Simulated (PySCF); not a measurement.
Species: C₆H₆F₃O (doublet state).
Cartesian coordinates in Å at the GFN2-xTB level; atoms count from 1:
```xyz
16
C6H6F3O angstrom
C     -1.8052   -1.4360    0.0634
C     -1.3911   -0.2091    0.1757
C     -2.1929    0.9343    0.7647
O     -0.1460    0.2334   -0.2048
C      0.6881   -0.7587   -0.7489
C      2.0929   -0.2423   -0.8004
F      2.7566   -0.4806   -1.9466
C      2.7056    0.4339    0.1647
F      2.1557    0.6995    1.3378
F      3.9371    0.9157    0.1036
H     -2.6831   -1.9945    0.2700
H     -3.1950    0.6075    1.0217
H     -2.2410    1.7399    0.0362
H     -1.6818    1.2953    1.6540
H      0.6161   -1.6710   -0.1317
H      0.3765   -1.0170   -1.7709
```

The hyperfine couplings belong to this conformer and change with its torsions.

Identity: `[H]/[C]=C(\C)OCC(F)=C(F)F` [radical].

Computed with PySCF 2.14.0, UKS B3LYP, pcH-1 on C F H O, non-relativistic, mean-field spin-orbit, GIAO. Geometry: GFN2-xTB, one conformer, isolated molecule. Couplings are sensitive to structure, and on GFN2-xTB geometries they can be far from those on DFT ones. The SCF solution wasn't tested for stability.

Problem. Break the g tensor into its mass correction, gauge correction and orbital-Zeeman/spin–orbit terms.

Solution. 
| Δg (ppm) | 1 | 2 | 3 |
| --- | --- | --- | --- |
| relativistic mass correction | -152 | -152 | -152 |
| gauge correction | 22 | 22 | 24 |
| orbital Zeeman/spin–orbit | -110 | 236 | 524 |
| total | -239 | 106 | 395 |

So g = 2.00208, 2.00243, 2.00271 and g_iso = 2.00241; the tensor is rhombic: the two nearest values differ by 46 % of g3 − g1. Axes: g2 points within 11° of the C2–O4 bond.

Problem. What effective moment and Curie constant follow for a powder?

Solution. With the mean of g² = 4.0096 and S(S+1) = 0.75: μ_eff = √(⟨g²⟩S(S+1)) = 1.734 μB and χT = 0.12505·⟨g²⟩·S(S+1) = 0.376 cm³ K/mol (cgs; spin-Hamiltonian part alone).

Problem. Average each term over the three axes. Which is largest in size?

Solution. The orbital-Zeeman/spin–orbit term 217, the mass correction -152 and the gauge correction 23 ppm, for a total of 87 ppm. The orbital-Zeeman/spin–orbit term is the largest in size. The mass correction is the same along every axis, so the anisotropy comes from the other two: their spans along these axes are 1 (gauge) and 634 ppm (orbital Zeeman/spin–orbit).

Problem. In a frozen sample, at which fields do the three g values resonate at 9.5, 34, 94 and 263 GHz (hyperfine left aside), and which band first spreads them over more than twice a line width of 0.5 mT?

Solution. 
```csv
band,GHz,B(g3) mT,B(g2) mT,B(g1) mT,spread mT
X,9.5,338.92,338.97,339.02,0.11
Q,34.0,1212.97,1213.14,1213.35,0.38
W,94.0,3353.49,3353.98,3354.55,1.06
J,263.0,9382.64,9384.00,9385.62,2.98
```

The spread grows in proportion to the frequency. W band is the first where it exceeds 1.0 mT.

Largest spin populations (Mulliken): C1 (+1.04) and C2 (-0.13). No atom but C1 exceeds +0.15. The positive populations add up to 1.14 and the negative ones to -0.14, together 2S = 1.

The HOMO–LUMO gaps are 6.90 eV among the α and 3.98 eV among the β orbitals.

Timing: the PySCF run behind this (16 atoms in its input) took 1.8 min (wall time) on one thread of Arm Neoverse V1, with a peak memory of 1.1 GiB. The host was shared with other jobs.
